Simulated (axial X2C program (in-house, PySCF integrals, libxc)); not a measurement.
**Photoelectron levels of MtB by EOM-IP-CCSD**

Calculated with an axial X2C code built on PySCF integrals: two-component X2C with atomic mean-field Coulomb and Gaunt terms, Gaussian nuclei, basis Mt dyall-cv3z, B dyall-v3z with contracted cores.

R = 1.883 Å (near the PBE0 minimum at charge 0 of the determinant lowest at the starting distance; the state shown can have its own minimum elsewhere).

Hartree–Fock spinors of MtB (one of each Kramers pair; a window near the gap, which can cut inner shells):

```
  ω  occupied  ε (eV)                    character
1/2       yes  -17.03  36% B s, 29% Mt d, 20% Mt s
3/2       yes  -13.03                     98% Mt d
1/2       yes  -12.35   73% Mt d, 11% Mt s, 8% B p
1/2       yes  -10.53   57% Mt d, 29% Mt s, 8% B p
3/2       yes  -10.23    81% Mt d, 14% B p, 3% B d
1/2       yes   -8.33   41% B p, 20% B s, 20% Mt p
1/2        no   -0.48   65% Mt p, 25% B p, 5% Mt d
3/2        no    0.66   79% Mt p, 17% B p, 4% Mt d
5/2        no    0.93                     98% Mt d
1/2        no    0.93  62% Mt p, 18% Mt s, 14% B p
1/2        no    2.05    88% Mt p, 7% B p, 2% Mt d
1/2        no    2.50  38% Mt s, 38% Mt p, 14% B p
```

Vertical ionisation energies of MtB to the states of MtB⁺:

```json
{"Ω of MtB⁺": "1/2", "vertical IE (eV)": "8.796", "above lowest (cm⁻¹)": "0", "ionised spinor": "36% B pσ, 26% B sσ, 20% Mt pσ", "one-hole weight": "0.93"}
{"Ω of MtB⁺": "3/2", "vertical IE (eV)": "10.528", "above lowest (cm⁻¹)": "13969", "ionised spinor": "65% Mt dπ, 17% Mt dδ, 14% B pπ", "one-hole weight": "0.93"}
{"Ω of MtB⁺": "1/2", "vertical IE (eV)": "10.738", "above lowest (cm⁻¹)": "15659", "ionised spinor": "36% Mt dσ, 29% Mt sσ, 21% Mt dπ", "one-hole weight": "0.91"}
{"Ω of MtB⁺": "1/2", "vertical IE (eV)": "12.140", "above lowest (cm⁻¹)": "26971", "ionised spinor": "63% Mt dπ, 12% Mt sσ, 10% Mt dσ", "one-hole weight": "0.89"}
{"Ω of MtB⁺": "3/2", "vertical IE (eV)": "12.435", "above lowest (cm⁻¹)": "29346", "ionised spinor": "83% Mt dδ, 14% Mt dπ", "one-hole weight": "0.91"}
```

Problem. How far does the lowest EOM-IP-CCSD energy lie from the Koopmans value −ε of the highest filled spinor?

Solution. 8.796 eV against 8.33 eV, a shift of 0.47 eV: relaxation of the final state lowers the energy and the loss of correlation raises it.

This point took 18 s on 1 thread of Arm Neoverse N1, on a shared host.

Reference electrons by ω block (each with its −ω partner): 1/2: 31, 3/2: 17, 5/2: 7, 7/2: 2. 12 electrons of MtB correlated (inner shells frozen), 94 natural virtual spinors (a truncated set); levels can be off by some tenths of an eV. Roots sought by Ω: (1/2: 4, 3/2: 3, 5/2: 1); rows need 60 % one-particle weight and stop where some Ω has no more roots. Missing are any skipped roots, higher Ω and states of a further excitation; these come out far too high here and may in truth be low or lowest. T1 of the reference 0.034 (Lee–Taylor). Number of frozen shells: Mt 6 s, 5 p, 3 d, 2 f; B 1 s. Large amplitudes in the reference (orbital relaxation or multireference character) lower the reliability.
